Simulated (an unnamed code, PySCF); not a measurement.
C₂H₇Cl₃Si₂ (SMILES Cl[SiH2]CC[SiH](Cl)Cl), singlet, geometry from GFN2-xTB, with bond 8-1 at 1.4 times its length. Base run: CASSCF(6,6)/STO-3G (PySCF).

PySCF was given this input:
```python
from pyscf import gto, scf, mcscf
import numpy

mol = gto.M(
    atom='''
Si   -2.778878   -1.017424    0.162112
Cl   -3.061560    0.380800    1.585470
C    -0.908788   -1.179384   -0.164924
C    -0.262488    0.146614   -0.584105
Si    1.615450    0.003112   -0.861888
Cl    2.488204   -0.648146    0.837386
Cl    2.368114    1.812209   -1.355076
H    -3.539629   -2.793581    0.829675
H    -3.461483   -0.571834   -1.051574
H    -0.407986   -1.551022    0.731076
H    -0.736321   -1.925477   -0.941173
H    -0.743649    0.508124   -1.494881
H    -0.464247    0.897472    0.184823
H     1.940701   -0.936836   -1.928424
''',
    basis='sto-3g',
    charge=0,
    spin=0,
    verbose=4,
)

mf = scf.RHF(mol)
mf.kernel()
mc = mcscf.CASSCF(mf, 6, 6)
mc.fix_spin_(ss=0.0)
mc.kernel()
occ = numpy.linalg.eigvalsh(mc.fcisolver.make_rdm1(mc.ci, mc.ncas, mc.nelecas))[::-1]
ss = mc.fcisolver.spin_square(mc.ci, mc.ncas, mc.nelecas)[0]
print('natural occupations', occ.round(4), ' <S^2>', round(ss, 4))
```

Programs used: unnamed code, PySCF; a row that names a program was run with it.

Variants of this job, named by their change:

```
change                                                ΔE vs base (kcal/mol)                      natural occupations  <S^2> of the state
----------------------------------------------------  ---------------------  ---------------------------------------  ------------------
base                                                                  0.000            1.98 1.98 1.87 0.13 0.02 0.02                0.00
active space = 10 electrons, 8 orbitals                                7.24  2.00 2.00 1.99 1.99 1.87 0.13 0.02 0.01                0.00
conv_tol = 1e-5                                                       0.000            1.98 1.98 1.87 0.13 0.02 0.02                0.00
solver = newton                                                       0.000            1.98 1.98 1.87 0.13 0.02 0.02                0.00
fix_spin_ = off                                                       0.000            1.98 1.98 1.87 0.13 0.02 0.02                0.00
code = unnamed                                                        -0.395                                        -                   -
active space = 8 electrons, 7 orbitals                                    ?                                        ?                0.00
orbitals = fixed (CASCI); correction = SC-NEVPT2                          ?                                        ?                0.00
code = unnamed; correction = SC-NEVPT2, all electrons                      ?                                        -                   -
active space = 2 electrons, 4 orbitals                                19.88                      1.87 0.13 0.00 0.00                0.00
active space = 6 electrons, 8 orbitals                                 1.30  1.98 1.98 1.87 0.13 0.02 0.02 0.00 0.00                0.00
```

Question: Fill in the missing entries.

Answer: 
- active space = 8 electrons, 7 orbitals, ΔE vs base (kcal/mol): 8.20
- active space = 8 electrons, 7 orbitals, natural occupations: 2.00 1.99 1.99 1.87 0.13 0.02 0.01
- orbitals = fixed (CASCI); correction = SC-NEVPT2, ΔE vs base (kcal/mol): -93.9
- orbitals = fixed (CASCI); correction = SC-NEVPT2, natural occupations: 2.00 2.00 1.93 0.07 0.00 0.00
- code = unnamed; correction = SC-NEVPT2, all electrons, ΔE vs base (kcal/mol): -101.2

Active orbitals are taken around the Fermi level unless the row says otherwise; CASSCF can end in different local minima, and two programs can end on different orbitals. The (8,7), (10,8) and (6,8) runs ended in such higher local minima: all three spaces can contain the (6,6) one, so their lowest solutions cannot lie above the base. State-averaged rows give the lowest state.
